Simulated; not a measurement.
Neutral mendelevium, configuration [Rn] 5f13 7s2. Calculated with a radial shooting solver on a logarithmic mesh with Libxc functionals: scalar-relativistic Kohn-Sham, PBE, spin-polarised, spherical densities, finite nucleus; open shells are filled with parallel spins first (spin-orbit coupling, left out, can overturn this in heavy ions); Fermi nuclear charge, rms radius 5.89 fm (estimated from 0.836 A^(1/3) + 0.57 fm); hard spherical wall at 3 bohr.

Radial electron density D(r) = 4 pi r^2 rho(r):

r (bohr)  D(r) (e/bohr)   spin D(r)
0.00172           66.17  -0.0000259
0.001986          76.12  -0.0000293
0.002276          86.20  -0.0000325
0.002607          96.74  -0.0000358
0.003011          108.1  -0.0000390
0.00345           118.7  -0.0000417
0.003953          128.6  -0.0000439
0.004528          137.3  -0.0000456
0.00523           144.7  -0.0000467
0.005992          149.2  -0.0000475
0.006865          151.0  -0.0000485
0.007865          150.0  -0.0000508
0.009083          146.2  -0.0000563
0.01041           140.9  -0.0000668
0.01192           135.2  -0.0000853
0.01366           131.2   -0.000115
0.01577           131.0   -0.000160
0.01807           136.4   -0.000218
0.0207            147.7   -0.000289
0.02391           164.8   -0.000371
0.0274            182.7   -0.000442
0.03139           197.4   -0.000482
0.03596           204.3   -0.000440
0.04153           200.3   -0.000181
0.04758           187.4    0.000537
0.05451           171.9     0.00227
0.06245           162.4     0.00608
0.07212           165.7      0.0144
0.08263           180.1      0.0292
0.09467           195.8      0.0543
0.1093            199.4      0.0952
0.1253            183.8       0.148
0.1435            156.7       0.210
0.1644            134.5       0.268
0.1899            130.4       0.304
0.2175            141.7       0.292
0.2492            150.3       0.227
0.2855            141.0       0.123
0.3298            111.5      0.0219
0.3778            80.19   -0.000321
0.4328            60.19      0.0998
0.4959            53.93       0.329
0.5727            53.68       0.650
0.6561            51.02       0.929
0.7517            44.11        1.09
0.8682            35.10        1.10
0.9946            27.59       0.981
1.14              21.56       0.785
1.306             16.60       0.572
1.508             12.32       0.371
1.727             9.270       0.223
1.979             6.865       0.118
2.267             4.353      0.0497
2.619             1.435      0.0110

D(r) has 5 maxima, at r = 0.00698, 0.0368, 0.104, 0.251, 0.555 bohr, and minima at 0.0148, 0.0650, 0.181, 0.524 bohr, inside which lie 1.81, 10.69, 30.22, 64.16 electrons.

Time and hardware: the run behind this took 0.3 s of wall time on one thread (processor not recorded).
